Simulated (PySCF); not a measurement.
ZrCp2Cl2, C10H10Cl2Zr (singlet state).
Bonds: Zr1–C2, Zr1–C3, Zr1–C4, Zr1–C5, Zr1–C6, Zr1–C12, Zr1–C13, Zr1–C14, Zr1–C15, Zr1–C16, Zr1–Cl22, Zr1–Cl23, C2–C3, C2–C6, C3–C4, C4–C5, C5–C6, C12–C13, C12–C16, C13–C14, C14–C15, C15–C16. Hydrogens: H7 on C2; H8 on C3; H9 on C4; H10 on C5; H11 on C6; H17 on C12; H18 on C13; H19 on C14; H20 on C15; H21 on C16.

Computed by this run: PBE0-D3(BJ)/def2-SVP geometry optimisation, gas phase, def2 core potentials past Kr (PySCF); density fitting, grid level 1; the optimiser is geomeTRIC in internal coordinates, started from a GFN2-xTB structure.

Step 0: E = -36829.1928 eV
```
atom  x, y, z in Å  |  force x, y, z in eV/Å
Zr1     0.6935   -0.0019    0.0001   -0.831  -0.007  -0.007
C2     -1.3166    0.1911    1.4492    0.034   0.076   0.559
C3     -0.4010    1.1855    1.8651   -0.319  -0.249   0.390
C4      0.7224    0.5310    2.4302   -0.233  -0.255   0.424
C5      0.5096   -0.8596    2.3419   -0.217   0.294   0.456
C6     -0.7413   -1.0755    1.7146   -0.117   0.208   0.350
H7     -2.3335    0.3669    1.1212   -0.096   0.040  -0.372
H8     -0.5827    2.2546    1.8816    0.077   0.189  -0.241
H9      1.5563    1.0163    2.9243    0.250   0.070  -0.167
H10     1.1479   -1.6275    2.7618    0.243  -0.127  -0.180
H11    -1.2350   -2.0351    1.6093    0.009  -0.190  -0.280
C12    -1.1740   -0.6192   -1.5269    0.105  -0.080  -0.458
C13     0.0074   -1.1667   -2.0747   -0.343   0.212  -0.469
C14     0.8463   -0.0949   -2.4647   -0.282   0.062  -0.360
C15     0.1780    1.1144   -2.1650   -0.259  -0.233  -0.489
C16    -1.0653    0.7938   -1.5760    0.072  -0.004  -0.394
H17    -2.0619   -1.1796   -1.2589   -0.069  -0.115   0.339
H18     0.1945   -2.2172   -2.2639    0.149  -0.189   0.210
H19     1.7938   -0.1864   -2.9844    0.247  -0.009   0.162
H20     0.5179    2.1085   -2.4312    0.177   0.165   0.205
H21    -1.8551    1.5019   -1.3536   -0.052   0.142   0.325
Cl22    2.2977    1.6882    0.0093    0.727   1.049  -0.002
Cl23    2.3013   -1.6885   -0.0094    0.728  -1.051   0.001
```

Step 1: E = -36829.4389 eV
```
atom  x, y, z in Å  |  force x, y, z in eV/Å
Zr1     0.6877   -0.0014   -0.0004    0.396  -0.002   0.016
C2     -1.3322    0.1944    1.4804   -0.006   0.026   0.253
C3     -0.4155    1.1854    1.8988   -0.107  -0.024   0.209
C4      0.7126    0.5298    2.4629   -0.128  -0.009   0.199
C5      0.4993   -0.8577    2.3734   -0.126   0.023   0.217
C6     -0.7544   -1.0731    1.7433   -0.047   0.021   0.156
H7     -2.3425    0.3728    1.1152    0.088   0.000  -0.207
H8     -0.5842    2.2617    1.8875    0.082   0.007  -0.167
H9      1.5671    1.0169    2.9286    0.081   0.009  -0.175
H10     1.1581   -1.6307    2.7636    0.089  -0.007  -0.189
H11    -1.2371   -2.0404    1.6056    0.074  -0.003  -0.176
C12    -1.1836   -0.6230   -1.5556    0.011  -0.030  -0.175
C13    -0.0045   -1.1676   -2.1096   -0.113   0.017  -0.259
C14     0.8376   -0.0954   -2.4974   -0.132   0.003  -0.183
C15     0.1674    1.1129   -2.1988   -0.117  -0.030  -0.250
C16    -1.0747    0.7942   -1.6029    0.032   0.003  -0.163
H17    -2.0630   -1.1896   -1.2515    0.077   0.004   0.194
H18     0.1985   -2.2248   -2.2714    0.085  -0.005   0.175
H19     1.8046   -0.1868   -2.9891    0.071  -0.002   0.158
H20     0.5242    2.1131   -2.4369    0.089   0.005   0.183
H21    -1.8555    1.5087   -1.3444    0.074  -0.005   0.188
Cl22    2.3430    1.7711    0.0084   -0.237  -0.034  -0.003
Cl23    2.3469   -1.7705   -0.0096   -0.235   0.032  -0.001
```

Step 2: E = -36829.5063 eV
```
atom  x, y, z in Å  |  force x, y, z in eV/Å
Zr1     0.6815   -0.0015   -0.0005    0.341   0.000   0.028
C2     -1.3375    0.1968    1.4833   -0.016   0.008   0.112
C3     -0.4227    1.1876    1.9052   -0.032  -0.020   0.124
C4      0.7054    0.5305    2.4699   -0.085   0.015   0.094
C5      0.4924   -0.8574    2.3786   -0.093  -0.001   0.099
C6     -0.7603   -1.0722    1.7444    0.000   0.021   0.091
H7     -2.3333    0.3762    1.0786    0.081  -0.007  -0.100
H8     -0.5759    2.2662    1.8625    0.051  -0.028  -0.093
H9      1.5763    1.0188    2.9041    0.026  -0.007  -0.107
H10     1.1686   -1.6329    2.7345    0.032   0.019  -0.118
H11    -1.2284   -2.0420    1.5713    0.055   0.030  -0.095
C12    -1.1851   -0.6257   -1.5551    0.011   0.004  -0.084
C13    -0.0098   -1.1699   -2.1173   -0.051   0.024  -0.138
C14     0.8312   -0.0962   -2.5056   -0.069  -0.010  -0.103
C15     0.1627    1.1130   -2.2054   -0.081  -0.033  -0.124
C16    -1.0757    0.7933   -1.6018    0.019  -0.011  -0.081
H17    -2.0499   -1.1940   -1.2121    0.068   0.025   0.097
H18     0.2095   -2.2290   -2.2478    0.042   0.031   0.103
H19     1.8129   -0.1874   -2.9685    0.020  -0.002   0.091
H20     0.5354    2.1154   -2.4106    0.042  -0.029   0.110
H21    -1.8422    1.5096   -1.3052    0.062  -0.027   0.096
Cl22    2.3201    1.7888    0.0079   -0.212  -0.074   0.001
Cl23    2.3249   -1.7880   -0.0104   -0.212   0.074  -0.003
```

**Question.** Estimate the geometry and energy of step 3. (The exact step hangs on the optimiser's Hessian estimate; all steps are aligned on step 2, rigid shifts and turns removed.)

**Answer.** E = -36829.5436 eV, largest force 0.145 eV/Å
```
atom  x, y, z in Å  |  force x, y, z in eV/Å
Zr1     0.6737   -0.0016    0.0001    0.142   0.006   0.029
C2     -1.3425    0.1997    1.4822    0.000   0.000  -0.031
C3     -0.4303    1.1890    1.9101    0.011   0.007   0.006
C4      0.6958    0.5314    2.4757   -0.015   0.022  -0.014
C5      0.4831   -0.8562    2.3812   -0.021  -0.024  -0.018
C6     -0.7660   -1.0695    1.7417    0.015  -0.004   0.006
H7     -2.3151    0.3796    1.0269    0.002   0.000   0.013
H8     -0.5625    2.2672    1.8264    0.002   0.001   0.001
H9      1.5857    1.0197    2.8680   -0.003  -0.003   0.005
H10     1.1796   -1.6324    2.6907   -0.001   0.003   0.001
H11    -1.2133   -2.0388    1.5221   -0.001   0.002  -0.002
C12    -1.1844   -0.6279   -1.5497    0.003   0.000   0.017
C13    -0.0153   -1.1711   -2.1234    0.003  -0.006   0.006
C14     0.8235   -0.0978   -2.5141   -0.007  -0.005  -0.002
C15     0.1566    1.1105   -2.2100   -0.011   0.008   0.007
C16    -1.0753    0.7911   -1.5956    0.008  -0.007   0.003
H17    -2.0272   -1.1953   -1.1568    0.000   0.002  -0.005
H18     0.2243   -2.2292   -2.2122   -0.002   0.000  -0.002
H19     1.8214   -0.1889   -2.9404   -0.010  -0.002  -0.012
H20     0.5486    2.1125   -2.3713    0.005  -0.001  -0.004
H21    -1.8205    1.5065   -1.2495    0.003  -0.002  -0.006
Cl22    2.2769    1.8067    0.0094   -0.062  -0.003   0.004
Cl23    2.2832   -1.8051   -0.0115   -0.061   0.006  -0.004
```

The energy changes by -0.0374 eV. The first-order estimate −F·Δx gives -0.0702 eV and the mean of the old and new forces, exact on a quadratic surface, -0.0362 eV. The step makes an angle of 53° with the force vector and moves no atom by more than 0.060 Å.

The cost below is that of the whole optimisation. Time: 5.7 min wall, 13 min CPU; peak memory 1.8 GiB. Hardware: 2 threads, Intel Xeon 6975P-C (x86_64), shared host with 192 logical CPUs at a one-minute load of 56.
